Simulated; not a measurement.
Question: Predict a relaxed structure of InH2(NCS) (CH2InNS), charge 0, singlet, at r2SCAN-D4/def2-SVP.

Answer: 
```xyz
6

In    0.833   -0.414    1.175
H     2.382   -0.896    0.653
H    -0.041   -0.273    2.630
N    -0.327    0.179   -0.432
C    -0.986    0.492   -1.385
S    -1.861    0.912   -2.642
```
 This is one stationary point.

In the def2 sets In takes a core potential; there is no spin–orbit coupling.

Timing: the r2SCAN-D4/def2-SVP relaxation behind this (6 atoms in its input) took 9 s (wall time) on 4 threads of Arm Neoverse V2. The host was shared, so the time is rough. The program was a development build.
